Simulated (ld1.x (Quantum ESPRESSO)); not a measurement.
**LDA (PZ) ultrasoft dataset for Ca, scalar-relativistic all-electron reference.**

* Element: Ca
* Generator: ld1.x (Quantum ESPRESSO) 7.5
* Type: ultrasoft
* Functional: LDA (PZ)
* Relativity: scalar-relativistic
* Frozen core: [Ar]
* Valence charge: 2
* Reference configuration: 3d0 4s2 4p0
* Partial waves: 4s (bound): rcut 2.15, rcutus 3.00 bohr; 4s channel at 0.65 Ry: rcut 2.15, rcutus 3.00 bohr; 4p (bound, empty): rcut 2.65, rcutus 3.45 bohr; 4p channel at 1.95 Ry: rcut 2.65, rcutus 3.45 bohr; 3d (bound, empty): rcut 2.55, rcutus 3.15 bohr; 3d channel at 0.6 Ry: rcut 2.55, rcutus 3.15 bohr
* Local potential: all-electron potential smoothed inside 2.65 bohr (lloc = -1)
* Core correction: Bessel-smoothed model core inside 2.10 bohr
* Augmentation charge: built from norm-conserving waves at rcut, not smoothed further

All-electron outer shells of the reference configuration (LDA (PZ), scalar-relativistic, ld1.x):

```
shell  level (eV)  outermost node (bohr)  outermost maximum (bohr)
   3s      -46.82                   0.45                      0.99
   3p      -27.98                   0.42                      1.04
   4s       -3.87                   1.43                      3.33
   3d       -2.13                      –                      1.29
   4p       -1.44                   1.63                      4.39
```

Is a potential produced?

No. ld1.x (Quantum ESPRESSO) 7.5 stopped with "run_pseudo: Errors in PS-KS equation": the pseudo-atom solver did not find the valence states with the expected number of nodes, which is the usual sign of a ghost state. Before that it printed "Warning: n=1, l=0 expected 0 nodes, found 1".

Time and hardware: the run behind this lasted 0.41 s of wall time on one thread (processor not recorded).
